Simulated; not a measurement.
A made-up structure of C2H4BN, closed shell:

B1  (-0.716, 1.200, -0.435)
N2  (1.087, -0.613, 0.516)
C3  (-0.048, 0.081, -0.029)
C4  (0.075, -1.335, 0.191)
H5  (-1.824, 1.072, -0.871)
H6  (-0.162, 2.258, -0.337)
H7  (2.023, -0.429, 0.875)
H8  (-0.485, -2.244, 0.072)
(Å)

It is relaxed with PBE-D4/def2-SVP and then PBE0-D4/def2-TZVP. Atoms count as bonded within 1.22 times the sum of their covalent radii (H–H: 0.88 Å). The end point is not checked to be a true minimum.

(1) Does its bonding change? (A judgement: the text doesn't fix the answer.)

Answers

(1) Computed: Yes. Formed: C3–H8; broken: N2–C3, C4–H8.

Where it ends: The first stage lowers the energy by 3.80 eV in 36 steps. It ends as C₂H₄BN ([BH2][CH][C][NH]):
```tsv
atom	x (Å)	y (Å)	z (Å)
B1	-0.8954	1.0474	-0.4331
N2	1.8107	-0.9104	0.5814
C3	-0.4866	-0.4021	-0.3305
C4	0.6922	-0.6894	0.2027
H5	-1.9579	1.3386	-0.8980
H6	-0.1533	1.9029	-0.0468
H7	2.0376	-1.0568	1.5569
H8	-1.0976	-1.2400	-0.6519
```

Labels in which every atom is bracketed show which atoms are joined, not bond orders.

For scale, one of the runs: PBE0-D4/def2-TZVP relaxation, 148 basis functions, launched by `dft run in.yaml --threads 2 --pin off --events-out ev --progress --plain --max-ram 4352MiB`. Hardware: 2 CPU threads of an Arm Neoverse N1, shared host. Wall time about 34 s.
